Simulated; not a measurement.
**Nudged elastic band run: ClH₇MgN₂**

Input:

```yaml
crystal:
  periodic: [false, false, false]
  atoms:
    - { symbol: Mg, position_ang: [-0.704292, -1.734667, -0.437858] }
    - { symbol: H, position_ang: [-0.214106, -1.006227, -1.936915] }
    - { symbol: Cl, position_ang: [-1.762786, -3.529554, 0.428061] }
    - { symbol: H, position_ang: [0.187249, 0.452408, 0.754237] }
    - { symbol: "N", position_ang: [-0.135269, -0.441076, 1.184761] }
    - { symbol: H, position_ang: [0.496845, 1.050236, -1.400141] }
    - { symbol: "N", position_ang: [0.673564, 1.708326, -0.636159] }
    - { symbol: H, position_ang: [-0.898956, -0.236274, 1.830449] }
    - { symbol: H, position_ang: [0.624826, -0.805651, 1.760723] }
    - { symbol: H, position_ang: [0.09226, 2.526418, -0.815293] }
    - { symbol: H, position_ang: [1.640765, 2.01586, -0.732067] }
magnetization:
  spin_polarized: true
basis:
  gaussian: { orbitals: "6-31G*" }
hamiltonian:
  xc: b3lyp
neb:
  order_check: false
  images: 5
  f_tol: 0.05
  max_iterations: 60
  final_atoms:
    - { symbol: Mg, position_ang: [-0.84921556, -1.87487681, 0.39052449] }
    - { symbol: H, position_ang: [-0.14853181, -0.81096586, -2.04351453] }
    - { symbol: Cl, position_ang: [-1.7255976, -3.46180638, -0.87211879] }
    - { symbol: H, position_ang: [0.46143017, 1.29275668, 0.35270886] }
    - { symbol: "N", position_ang: [-0.14627641, -0.52406654, 1.53703284] }
    - { symbol: H, position_ang: [0.06518816, -0.20999264, -1.65380207] }
    - { symbol: "N", position_ang: [0.76257962, 2.09250619, -0.21462192] }
    - { symbol: H, position_ang: [-0.72454754, -0.00765573, 2.19520316] }
    - { symbol: H, position_ang: [0.77857337, -0.58783001, 1.95538586] }
    - { symbol: H, position_ang: [-0.00494662, 2.31933283, -0.84529326] }
    - { symbol: H, position_ang: [1.53144422, 1.77239726, -0.80170662] }
  initial_path:
    images:
      - { positions_ang: [[-0.704292, -1.734667, -0.437858], [-0.214106, -1.006227, -1.936915], [-1.762786, -3.529554, 0.428061], [0.187249, 0.452408, 0.754237], [-0.135269, -0.441076, 1.184761], [0.496845, 1.050236, -1.400141], [0.673564, 1.708326, -0.636159], [-0.898956, -0.236274, 1.830449], [0.624826, -0.805651, 1.760723], [0.09226, 2.526418, -0.815293], [1.640765, 2.01586, -0.732067]] }
      - { positions_ang: [[-0.69248128, -1.78698006, -0.39911977], [-0.13601874, -0.81138065, -1.92602417], [-1.84008604, -3.54750528, 0.2005688], [0.22870525, 0.53314594, 0.67296613], [-0.08864928, -0.37836786, 1.25890448], [0.42058332, 0.83948122, -1.41765936], [0.62937665, 1.61120412, -0.62333478], [-0.83384687, -0.12043734, 1.89809385], [0.69379139, -0.68147845, 1.82830546], [0.02791801, 2.41413811, -0.77955253], [1.5908076, 1.92797926, -0.71335011]] }
      - { positions_ang: [[-0.68067057, -1.83929311, -0.36038155], [-0.05793148, -0.61653431, -1.91513334], [-1.91738608, -3.56545656, -0.0269234], [0.2701615, 0.61388388, 0.59169526], [-0.04202957, -0.31565972, 1.33304796], [0.34432164, 0.62872644, -1.43517771], [0.5851893, 1.51408223, -0.61051057], [-0.76873774, -0.00460068, 1.9657387], [0.76275677, -0.55730591, 1.89588793], [-0.03642398, 2.30185821, -0.74381206], [1.54085021, 1.84009853, -0.69463322]] }
      - { positions_ang: [[-0.66885985, -1.89160617, -0.32164332], [0.02015578, -0.42168796, -1.90424252], [-1.99468612, -3.58340783, -0.2544156], [0.31161776, 0.69462182, 0.51042439], [0.00459015, -0.25295159, 1.40719145], [0.26805996, 0.41797166, -1.45269607], [0.54100194, 1.41696035, -0.59768635], [-0.70362861, 0.11123597, 2.03338355], [0.83172216, -0.43313336, 1.96347039], [-0.10076597, 2.18957832, -0.7080716], [1.49089281, 1.75221779, -0.67591634]] }
      - { positions_ang: [[-0.72897842, -1.88602972, -0.08425405], [-0.03607342, -0.55144726, -1.95066652], [-1.90498995, -3.54287402, -0.46031666], [0.36155523, 0.89400011, 0.45785255], [-0.0456987, -0.34332324, 1.45047191], [0.20043602, 0.20865023, -1.5197314], [0.61486117, 1.64214229, -0.46999821], [-0.71060158, 0.07160541, 2.08732342], [0.81400589, -0.48469891, 1.96077555], [-0.06882619, 2.23282982, -0.75381215], [1.50440995, 1.75894428, -0.71784643]] }
      - { positions_ang: [[-0.78909699, -1.88045327, 0.15313522], [-0.09230261, -0.68120656, -1.99709053], [-1.81529377, -3.5023402, -0.66621773], [0.4114927, 1.09337839, 0.4052807], [-0.09598756, -0.43369489, 1.49375238], [0.13281209, -0.00067121, -1.58676674], [0.68872039, 1.86732424, -0.34231007], [-0.71757456, 0.03197484, 2.14126329], [0.79628963, -0.53626446, 1.9580807], [-0.0368864, 2.27608133, -0.79955271], [1.51792708, 1.76567077, -0.75977653]] }
      - { positions_ang: [[-0.84921556, -1.87487681, 0.39052449], [-0.14853181, -0.81096586, -2.04351453], [-1.7255976, -3.46180638, -0.87211879], [0.46143017, 1.29275668, 0.35270886], [-0.14627641, -0.52406654, 1.53703284], [0.06518816, -0.20999264, -1.65380207], [0.76257962, 2.09250619, -0.21462192], [-0.72454754, -0.00765573, 2.19520316], [0.77857337, -0.58783001, 1.95538586], [-0.00494662, 2.31933283, -0.84529326], [1.53144422, 1.77239726, -0.80170662]] }
```

Launched with:

```bash
$ dft run input.yaml --threads 2 --pin off --max-ram 3072MiB --backend cpu --events-out ev --progress --plain --runs-dir out
```

Output, in part (warnings, iteration lines, the closing report on the highest movable image, with atoms numbered from 0):

```
NEB end point (image 0): max|allowed force component| = 6.116e-3 eV/Å (the criterion of neb.relax_end_points is 1.000e-2)
NEB end point (image 6): max|allowed force component| = 4.104e-3 eV/Å (the criterion of neb.relax_end_points is 1.000e-2)
NEB iter   1: max|band force component| = 5.774e0 eV/Å  barrier→ = 2.8053 eV  barrier← = 1.5811 eV  Δτ_max = 0.2000 Å  (194 SCF iters)
NEB iter   2: max|band force component| = 2.592e0 eV/Å  barrier→ = 1.5207 eV  barrier← = 0.2964 eV  Δτ_max = 0.2000 Å  (148 SCF iters)
NEB iter   3: max|band force component| = 1.628e0 eV/Å  barrier→ = 1.5021 eV  barrier← = 0.2779 eV  Δτ_max = 0.2000 Å  (144 SCF iters)
NEB iter   4: max|band force component| = 2.014e0 eV/Å  barrier→ = 1.4035 eV  barrier← = 0.1792 eV  Δτ_max = 0.1004 Å  (145 SCF iters)
NEB iter   5: max|band force component| = 1.293e0 eV/Å  barrier→ = 1.2946 eV  barrier← = 0.0703 eV  Δτ_max = 0.1005 Å  (146 SCF iters)
NEB iter   6: max|band force component| = 1.241e0 eV/Å  barrier→ = 1.2918 eV  barrier← = 0.0675 eV  Δτ_max = 0.0501 Å  (147 SCF iters)
NEB iter   7: max|band force component| = 5.573e-1 eV/Å  barrier→ = 1.2509 eV  barrier← = 0.0267 eV  Δτ_max = 0.1001 Å  (146 SCF iters)
NEB iter   8: max|band force component| = 5.617e-1 eV/Å  barrier→ = 1.2369 eV  barrier← = 0.0127 eV  Δτ_max = 0.0501 Å  (145 SCF iters)
NEB iter   9: max|band force component| = 3.048e-1 eV/Å  barrier→ = 1.2317 eV  barrier← = 0.0074 eV  CI = image 5  Δτ_max = 0.0502 Å  (141 SCF iters)
NEB iter  10: max|band force component| = 3.870e-1 eV/Å  barrier→ = 1.2303 eV  barrier← = 0.0060 eV  CI = image 5  Δτ_max = 0.0251 Å  (148 SCF iters)
NEB iter  11: max|band force component| = 2.642e-1 eV/Å  barrier→ = 1.2297 eV  barrier← = 0.0055 eV  CI = image 5  Δτ_max = 0.0251 Å  (141 SCF iters)
NEB iter  12: max|band force component| = 1.680e-1 eV/Å  barrier→ = 1.2299 eV  barrier← = 0.0056 eV  CI = image 5  Δτ_max = 0.0501 Å  (136 SCF iters)
NEB iter  13: max|band force component| = 1.975e-1 eV/Å  barrier→ = 1.2312 eV  barrier← = 0.0070 eV  CI = image 5  Δτ_max = 0.0251 Å  (144 SCF iters)
NEB iter  14: max|band force component| = 1.799e-1 eV/Å  barrier→ = 1.2310 eV  barrier← = 0.0067 eV  CI = image 5  Δτ_max = 0.0251 Å  (129 SCF iters)
NEB iter  15: max|band force component| = 1.655e-1 eV/Å  barrier→ = 1.2313 eV  barrier← = 0.0070 eV  CI = image 5  Δτ_max = 0.0500 Å  (129 SCF iters)
NEB iter  16: max|band force component| = 1.369e-1 eV/Å  barrier→ = 1.2310 eV  barrier← = 0.0068 eV  CI = image 5  Δτ_max = 0.0997 Å  (148 SCF iters)
NEB iter  17: max|band force component| = 1.157e-1 eV/Å  barrier→ = 1.2298 eV  barrier← = 0.0056 eV  CI = image 5  Δτ_max = 0.0997 Å  (144 SCF iters)
NEB iter  18: max|band force component| = 1.954e-1 eV/Å  barrier→ = 1.2295 eV  barrier← = 0.0052 eV  CI = image 5  Δτ_max = 0.0501 Å  (146 SCF iters)
NEB iter  19: max|band force component| = 2.104e-1 eV/Å  barrier→ = 1.2305 eV  barrier← = 0.0063 eV  CI = image 5  Δτ_max = 0.0250 Å  (147 SCF iters)
NEB iter  20: max|band force component| = 1.397e-1 eV/Å  barrier→ = 1.2306 eV  barrier← = 0.0064 eV  CI = image 5  Δτ_max = 0.0250 Å  (133 SCF iters)
NEB iter  21: max|band force component| = 1.235e-1 eV/Å  barrier→ = 1.2307 eV  barrier← = 0.0065 eV  CI = image 5  Δτ_max = 0.0251 Å  (132 SCF iters)
NEB iter  22: max|band force component| = 1.512e-1 eV/Å  barrier→ = 1.2309 eV  barrier← = 0.0066 eV  CI = image 5  Δτ_max = 0.0125 Å  (140 SCF iters)
NEB iter  23: max|band force component| = 1.368e-1 eV/Å  barrier→ = 1.2310 eV  barrier← = 0.0067 eV  CI = image 5  Δτ_max = 0.0125 Å  (128 SCF iters)
NEB iter  24: max|band force component| = 9.841e-2 eV/Å  barrier→ = 1.2310 eV  barrier← = 0.0067 eV  CI = image 5  Δτ_max = 0.0250 Å  (126 SCF iters)
NEB iter  25: max|band force component| = 1.304e-1 eV/Å  barrier→ = 1.2311 eV  barrier← = 0.0068 eV  CI = image 5  Δτ_max = 0.0251 Å  (135 SCF iters)
NEB iter  26: max|band force component| = 1.667e-1 eV/Å  barrier→ = 1.2316 eV  barrier← = 0.0074 eV  CI = image 5  Δτ_max = 0.0251 Å  (134 SCF iters)
NEB iter  27: max|band force component| = 1.979e-1 eV/Å  barrier→ = 1.2320 eV  barrier← = 0.0078 eV  CI = image 5  Δτ_max = 0.0502 Å  (129 SCF iters)
NEB iter  28: max|band force component| = 2.581e-1 eV/Å  barrier→ = 1.2332 eV  barrier← = 0.0090 eV  CI = image 5  Δτ_max = 0.1008 Å  (145 SCF iters)
NEB iter  29: max|band force component| = 2.733e-1 eV/Å  barrier→ = 1.2349 eV  barrier← = 0.0106 eV  CI = image 5  Δτ_max = 0.1010 Å  (143 SCF iters)
NEB iter  30: max|band force component| = 5.334e-1 eV/Å  barrier→ = 1.2372 eV  barrier← = 0.0130 eV  CI = image 5  Δτ_max = 0.0504 Å  (145 SCF iters)
NEB iter  31: max|band force component| = 4.093e-1 eV/Å  barrier→ = 1.2375 eV  barrier← = 0.0133 eV  CI = image 5  Δτ_max = 0.0504 Å  (141 SCF iters)
NEB iter  32: max|band force component| = 3.489e-1 eV/Å  barrier→ = 1.2369 eV  barrier← = 0.0127 eV  CI = image 5  Δτ_max = 0.1016 Å  (149 SCF iters)
NEB iter  33: max|band force component| = 3.152e-1 eV/Å  barrier→ = 1.2361 eV  barrier← = 0.0119 eV  CI = image 5  Δτ_max = 0.2000 Å  (144 SCF iters)
NEB iter  34: max|band force component| = 3.847e-1 eV/Å  barrier→ = 1.2351 eV  barrier← = 0.0109 eV  CI = image 5  Δτ_max = 0.2000 Å  (145 SCF iters)
NEB iter  35: max|band force component| = 5.049e-1 eV/Å  barrier→ = 1.2338 eV  barrier← = 0.0096 eV  CI = image 5  Δτ_max = 0.1015 Å  (142 SCF iters)
NEB iter  36: max|band force component| = 3.463e-1 eV/Å  barrier→ = 1.2324 eV  barrier← = 0.0081 eV  CI = image 5  Δτ_max = 0.1010 Å  (141 SCF iters)
NEB iter  37: max|band force component| = 3.974e-1 eV/Å  barrier→ = 1.2298 eV  barrier← = 0.0055 eV  CI = image 5  Δτ_max = 0.0505 Å  (140 SCF iters)
NEB iter  38: max|band force component| = 2.932e-1 eV/Å  barrier→ = 1.2282 eV  barrier← = 0.0040 eV  CI = image 5  Δτ_max = 0.0505 Å  (144 SCF iters)
NEB iter  39: max|band force component| = 2.063e-1 eV/Å  barrier→ = 1.2268 eV  barrier← = 0.0025 eV  CI = image 5  Δτ_max = 0.0504 Å  (149 SCF iters)
NEB iter  40: max|band force component| = 1.286e-1 eV/Å  barrier→ = 1.2255 eV  barrier← = 0.0013 eV  CI = image 5  Δτ_max = 0.0502 Å  (144 SCF iters)
NEB iter  41: max|band force component| = 1.061e-1 eV/Å  barrier→ = 1.2244 eV  barrier← = 0.0002 eV  CI = image 5  Δτ_max = 0.0501 Å  (143 SCF iters)
NEB iter  42: max|band force component| = 5.356e-2 eV/Å  barrier→ = 1.2236 eV  barrier← = -0.0006 eV  CI = image 5  Δτ_max = 0.0998 Å  (144 SCF iters)
NEB iter  43: max|band force component| = 4.720e-2 eV/Å  barrier→ = 1.2233 eV  barrier← = -0.0010 eV  CI = image 5  Δτ_max = 0.0000 Å  (287 SCF iters)
Total energy: -21063.16094205 eV, -774.0568874969 hartree
Atom 0 at    -1.002811    -1.605744     0.197321 Å, force     0.005646     0.015093    -0.003462 eV/Å
Atom 1 at     0.683221    -1.738117    -1.682175 Å, force     0.010243    -0.004297     0.002255 eV/Å
Atom 2 at    -2.336678    -2.755729    -1.137695 Å, force    -0.008319    -0.001794     0.000324 eV/Å
Atom 3 at     0.312321     1.515670     0.382754 Å, force    -0.024630    -0.006890    -0.040390 eV/Å
Atom 4 at    -0.025596    -0.516495     1.411635 Å, force     0.010465     0.009151     0.003735 eV/Å
Atom 5 at     1.035317    -1.238121    -1.254002 Å, force    -0.002877    -0.007465     0.000463 eV/Å
Atom 6 at     0.412843     2.352322    -0.201181 Å, force     0.024988     0.026211     0.023652 eV/Å
Atom 7 at    -0.425316    -0.084309     2.240090 Å, force    -0.001184    -0.009266     0.004039 eV/Å
Atom 8 at     0.971168    -0.615711     1.584812 Å, force    -0.001729    -0.005401     0.002672 eV/Å
Atom 9 at    -0.525427     2.622508    -0.493641 Å, force    -0.007525    -0.010455     0.005463 eV/Å
Atom 10 at     0.901058     2.063525    -1.048118 Å, force    -0.005079    -0.004887     0.001250 eV/Å
Dipole moment:     0.247559    -0.189065     0.180503 e Å
```

The run converged. The highest image is an end point: on this band no image between the ends rises above it. Between wells the path still climbs a hump at image 3, 0.32 eV above the well before it. The orbitals were unrestricted but ended closed-shell.

Final band (atoms are numbered from 1 in the order of the input):

| image | path coordinate (Å) | energy (kcal/mol) | Mg1–H2 (Å) | H4–N5 (Å) | H6–N7 (Å) |
| --- | --- | --- | --- | --- | --- |
| 0 | 0.00 | 0.0 | 1.74 | 1.04 | 1.02 |
| 1 | 2.05 | 0.6 | 1.73 | 1.04 | 1.02 |
| 2 | 4.10 | 7.2 | 1.89 | 1.04 | 1.07 |
| 3 | 6.15 | 7.4 | 3.06 | 2.34 | 2.67 |
| 4 | 8.20 | 6.5 | 2.54 | 2.22 | 3.32 |
| 5 | 10.25 | 28.2 | 2.53 | 2.30 | 3.79 |
| 6 | 12.79 | 28.2 | 2.75 | 2.25 | 2.80 |

Time of the run: 7.4 min on 2 threads of AMD EPYC 9R14 (Zen 4), with other jobs on the host, peak memory 0.25 GiB.
